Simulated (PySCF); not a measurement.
Job file and geometry (Å, from GFN2-xTB) of an NMR shielding run on SMILES C[S@@](=O)Cc1ccoc1[SiH3], C₆H₁₀O₂SSi, GIAO PBE0/pcSseg-1 NMR shielding, non-relativistic, gas phase (PySCF 2.14.0, density-fitted response routines); density fitting, a coarse starting grid and PySCF grid level 2 are the driver's defaults:

```
$ OMP_NUM_THREADS=1 python probes_run.py task.json out

{"job": {"kind": "nmr", "xc": "PBE0", "basis": "pcSseg-1"}, "charge": 0, "multiplicity": 1}
C      2.103528    -0.783023     0.750749
S      2.224347    -0.360798    -1.041978
O      2.817163    -1.531178    -1.687885
C      0.383075    -0.501475    -1.376461
C     -0.351015     0.554953    -0.659711
C     -0.199044     1.952986    -0.856270
C     -1.037267     2.547730     0.034775
O     -1.684875     1.629811     0.762490
C     -1.270762     0.403140     0.352611
Si    -2.064056    -1.081230     1.177161
H      1.459187    -0.059912     1.236611
H      1.709985    -1.787846     0.851883
H      3.104279    -0.736111     1.167751
H      0.299325    -0.391608    -2.457939
H      0.067477    -1.500779    -1.085758
H      0.443313     2.435139    -1.564386
H     -1.248508     3.579253     0.238320
H     -3.210566    -1.527132     0.382196
H     -2.478980    -0.674274     2.516696
H     -1.071754    -2.156967     1.256109
```

Q: What does the program print?

A: 
```
coarse grid: 18136 points
cycle   1  E = -1071.6820780144  dE =  1.840e+00  |g| = 9.407e-01  |ddm| = 4.382e+00
cycle   2  E = -1070.9492863909  dE =  7.328e-01  |g| = 2.095e+00  |ddm| = 4.257e+00
cycle   3  E = -1071.8338985406  dE = -8.846e-01  |g| = 2.950e-01  |ddm| = 3.635e+00
cycle   4  E = -1071.8515074884  dE = -1.761e-02  |g| = 1.269e-01  |ddm| = 4.749e-01
cycle   5  E = -1071.8550295625  dE = -3.522e-03  |g| = 3.249e-02  |ddm| = 1.466e-01
cycle   6  E = -1071.8552573192  dE = -2.278e-04  |g| = 1.322e-02  |ddm| = 3.989e-02
cycle   7  E = -1071.8552951337  dE = -3.781e-05  |g| = 4.364e-03  |ddm| = 1.413e-02
cycle   8  E = -1071.8552987855  dE = -3.652e-06  |g| = 1.036e-03  |ddm| = 4.326e-03
final grid: 167056 points
cycle   9  E = -1071.9370070294  dE = -2.381e-05  |g| = 1.537e-02  |ddm| = 4.437e-02
cycle  10  E = -1071.9368999059  dE =  1.071e-04  |g| = 2.763e-02  |ddm| = 4.152e-02
cycle  11  E = -1071.9370521776  dE = -1.523e-04  |g| = 3.615e-03  |ddm| = 3.069e-02
cycle  12  E = -1071.9370550254  dE = -2.848e-06  |g| = 3.835e-04  |ddm| = 3.708e-03
cycle  13  E = -1071.9370550506  dE = -2.528e-08  |g| = 1.675e-04  |ddm| = 4.805e-04
cycle  14  E = -1071.9370550569  dE = -6.247e-09  |g| = 4.052e-05  |ddm| = 2.140e-04
cycle  15  E = -1071.9370550572  dE = -3.552e-10  |g| = 1.427e-05  |ddm| = 6.951e-05
converged SCF energy = -1071.9370550572

GIAO shielding tensors (ppm)
atom      isotropic    diamagn.    paramagn.     s11        s22        s33       span
  0 C      143.773     255.305    -111.533    113.998    132.502    184.818     70.819
  1 S      160.477    1052.654    -892.177    -30.989     65.316    447.106    478.095
  2 O      258.188     393.464    -135.277     49.495    298.759    426.309    376.813
  3 C      125.929     248.259    -122.331     89.069    121.300    167.418     78.349
  4 C       49.353     263.059    -213.705    -43.437     39.289    152.208    195.645
  5 C       68.525     251.273    -182.749    -18.864     68.452    155.985    174.849
  6 C       31.899     253.750    -221.851    -45.763     35.117    106.343    152.106
  7 O       10.968     400.071    -389.103   -131.144    -79.708    243.756    374.901
  8 C       35.967     257.961    -221.994    -30.628     35.456    103.071    133.699
  9 Si     438.721     881.342    -442.621    424.680    431.030    460.453     35.773
 10 H       29.877      33.455      -3.578     24.713     31.195     33.723      9.010
 11 H       29.574      32.249      -2.675     25.612     29.748     33.362      7.751
 12 H       29.291      29.402      -0.111     26.015     27.109     34.750      8.734
 13 H       27.521      30.707      -3.186     24.734     26.460     31.370      6.636
 14 H       27.963      32.926      -4.964     24.809     28.999     30.080      5.271
 15 H       25.121      32.375      -7.253     22.747     24.701     27.917      5.170
 16 H       23.923      29.657      -5.734     21.118     25.041     25.610      4.492
 17 H       27.112      28.729      -1.617     23.846     24.635     32.856      9.009
 18 H       27.170      28.921      -1.751     23.472     25.722     32.317      8.845
 19 H       27.004      30.674      -3.670     22.583     27.834     30.594      8.011
```

Q: Turn these shieldings into chemical shifts. Chemical shifts δ = σref − σ; 13C (σ = 186.93 ppm) and 29Si (σ = 349.16 ppm) and 1H (σ = 31.72 ppm) vs TMS; 33S (σ = 503.73 ppm) vs CS2; 17O (σ = 336.08 ppm) against H2O, all at this level.

A: Averaging equivalent atoms: C 6: 155.0; C 8: 151.0; C 4: 137.6; C 5: 118.4; C 3: 61.0; C 0: 43.2; S 1: 343; O 7: 325.1; O 2: 77.9; Si 9: -89.6; H 16: 7.79; H 15: 6.60; H 17/18/19: 4.62; H 13: 4.20; H 14: 3.75; H 10/11/12: 2.14 ppm. Unscaled 17O shifts of doubly bonded oxygen tend to come out too high, by tens of ppm or more. Experimental scales use liquid or dissolved standards, which lie at an offset from isolated H2O (liquid H2O: subtract about 36 ppm).

Size and cost of the density-fitted run: 234 basis functions, 64 s wall time on 1 thread of an Arm Neoverse V1, shared host; peak memory 0.99 GiB.
